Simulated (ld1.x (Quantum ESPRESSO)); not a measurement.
# Pseudopotential generation for Ra: TM, PBE, scalar-relativistic.

```json
{
  "Element": "Ra",
  "Generator": "ld1.x (Quantum ESPRESSO) 7.5",
  "Type": "norm-conserving Troullier–Martins (Kleinman–Bylander form)",
  "Functional": "PBE",
  "Relativity": "scalar-relativistic",
  "Frozen core": "[Xe] 4f14 5d10",
  "Valence charge": "10",
  "Reference configuration": "6s2 6p6 6d1 7s1 7p0",
  "Partial waves": "6s (bound): rc 2.25 bohr; 6p (bound): rc 2.35 bohr; 6d (bound): rc 4.20 bohr",
  "Local potential": "all-electron potential smoothed inside 1.90 bohr (lloc = -2)",
  "Core correction": "none"
}
```

Occupied shells without a wave of their own: 7s. They enter only through the test configuration that unscreens the potential.

Poles of the logarithmic derivatives, all-electron (AE) and pseudo (PS). s: poles at 0.5, 3.6 (AE) and 0.3, 2.2, 4.5 (PS) Ry. p: poles at -1.2, 1.2, 4.6 (AE) and -1.2, 1.2, 3.8 (PS) Ry. d: poles at 0.2, 2.5 (AE) and 0.2, 2.3, 4.8 (PS) Ry. Test radius 4.56 bohr.

* Cutoffs needed: 30 Ry and 45 Ry (the cutoffs (Ry, on a coarse ladder) from which the occupation-weighted sum of valence levels, in a spherical-Bessel basis at the reference potential, stays within 10 and 1 mRy of its value at 400 Ry)
* Ghost test: no extra level below or beside the all-electron valence levels (s, p, d, f tested) (spherical-Bessel basis up to 400 Ry, 20 bohr box)
* Largest excitation error: -370 meV (all-electron minus pseudo) for 6s2 6p6 6d0 7s0 7p0, out of 7 test configurations

Timing: the run behind this took 1.8 s on one thread (processor not recorded).
